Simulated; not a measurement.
A set of 12 reactions (group exchange), with CCSD(T)/CBS values in kJ/mol:

| reaction | ΔE |
| --- | --- |
| `CSBCl` + `[CH3][GaH][CH3]` → `[CH3][Ga]([CH3])[BH]Cl` + CH₃SH | 103.1 |
| `[CH3][GaH]/[N]=C\[SiH3]` + `FC#[C][GeH3]` → `FC#[C][GeH2][SiH3]` + `C=[N][GaH][CH3]` | -27.1 |
| `N[Si@H](Cl)[Si@@H](N)F` + CH₄ → `C[Si@H](N)[Si@@H](N)F` + HCl | 120.1 |
| `BC(N)=O` + `BC=C(N)C=N` → `B/C=C(/B)N` + `N=CC(N)=O` | -11.7 |
| `FCCCOCF` + `[F][SnH3]` → `F[CH2][SnH2][F]` + `OCCCF` | -0.5 |
| `C[Te]C=N` + `O[SiH](F)F` → `C[Te][SiH](O)F` + `N=CF` | 125.8 |
| `[NH2][AlH][CH]1CC1` + `[NH2][GeH2][F]` → `[NH2][AlH][GeH2][F]` + `NC1CC1` | 63.2 |
| `CC[SiH2][TeH]` + `CCO` → `CC[SiH2]O` + `CC[TeH]` | -74.1 |
| `C[O][Al]([CH3])[OH]` + `CC/C(F)=C\F` → `C[CH2][Al]([CH3])[OH]` + `CO/C(F)=C/F` | 181.0 |
| `FB([SiH3])C[SiH3]` + `FC1=NCO1` → `FB(F)C[SiH3]` + `[SiH3]C1=NCO1` | -227.8 |
| `N[Si](O)(O)F` + `CC` → `CC[Si](N)(O)F` + H₂O | 116.5 |
| `BNC(C)O` + `CBC` → `BCBC` + `CC(N)O` | 135.6 |

Program: an electronic-structure code. Geometries: PBE0-D4/def2-TZVP. ΔE: electronic, gas phase. CCSD(T)/CBS adds triple-zeta CCSD(T) − MP2 to the extrapolated MP2 energy (def2 sets, frozen cores). This one scheme is used for every species. Double bonds are as drawn, so ΔE can hold a change between cis and trans. Functionals use def2-TZVPP. B3LYP here is the variant with VWN-RPA as its local correlation; programs differ in this. def2 core potentials past Kr. For Ga, Ge, Sn, Te outer-core shells are correlated without core-valence functions, which leaves a few kJ/mol of doubt a bond. Scalar relativity is left out up to krypton. Each species was taken in one conformer, which may not be the lowest. Close contacts that the SMILES don't draw, and that count in the energies: O···B 1.68 Å in `BC(N)=O`.

Task: Give the mean, mean absolute and largest difference (level minus CCSD(T)/CBS, kJ/mol) for: PBE-D4, PBE0-D4, B3LYP-D4, ωB97X-V, B2PLYP, PBE0, B3LYP, HF/def2-TZVPP, MP2/def2-TZVPP, CCSD/def2-TZVPP, HF/def2-QZVPP, SCS-MP2/def2-QZVPP, HF/CBS(def2), MP2/CBS(def2). (An estimate is asked.)

Result: The calculation gave: 
| level | mean | mean absolute | largest |
| --- | --- | --- | --- |
| PBE-D4 | -0.5 | 12.6 | 29.0 |
| PBE0-D4 | 0.1 | 10.4 | 23.6 |
| B3LYP-D4 | 0.8 | 5.6 | -10.3 |
| ωB97X-V | 1.1 | 6.7 | -17.1 |
| B2PLYP | 2.0 | 3.2 | 9.7 |
| PBE0 | 0.1 | 9.9 | 22.2 |
| B3LYP | 0.8 | 5.6 | -13.1 |
| HF/def2-TZVPP | 2.0 | 8.5 | -28.1 |
| MP2/def2-TZVPP | 3.0 | 4.5 | 11.6 |
| CCSD/def2-TZVPP | 0.7 | 2.5 | 8.3 |
| HF/def2-QZVPP | 2.2 | 8.3 | -28.7 |
| SCS-MP2/def2-QZVPP | 1.9 | 4.5 | 8.6 |
| HF/CBS(def2) | 2.2 | 8.3 | -28.8 |
| MP2/CBS(def2) | 1.8 | 4.8 | 11.4 |

The largest T1 diagnostic in the set is 0.016, for `BC(N)=O` (customary mark 0.02).

CCSD(T)/CBS is a level of theory with its own doubt, and the functionals carry their triple-zeta basis error, so these figures describe this set and don't rank the functionals.

Wall times of runs on species here (2 to 15 atoms): PBE-D4/def2-TZVPP single point (48 runs), 0.25 to 15 s each on 2 to 4 threads, plus one NVIDIA H100 GPU for 5 of the runs; B3LYP-D4/def2-TZVPP single point (48 runs), 0.25 to 15 s each on 2 to 4 threads, plus one NVIDIA H100 GPU for 5 of the runs; wB97X-V/def2-TZVPP single point (48 runs), 0.5 to 20 s each on 2 to 4 threads, plus one NVIDIA H100 GPU for 5 of the runs; MP2/def2-QZVPP single point (41 runs), 3.6 to 52 s each on 2 to 4 threads, plus one NVIDIA H100 GPU for 5 of the runs; PBE0-D4/def2-TZVP relaxation (48 runs), 0.65 s to 3.3 min each on 2 to 4 threads, plus one NVIDIA H100 GPU for 5 of the runs; PBE0-D4/def2-TZVP vibrational analysis (31 runs), 0.8 s to 9.3 min each on 2 to 4 threads. They ran on various AMD EPYC, Arm Neoverse and Intel Xeon processors (where recorded). Some hosts and some GPUs were shared, and the program was a development build.
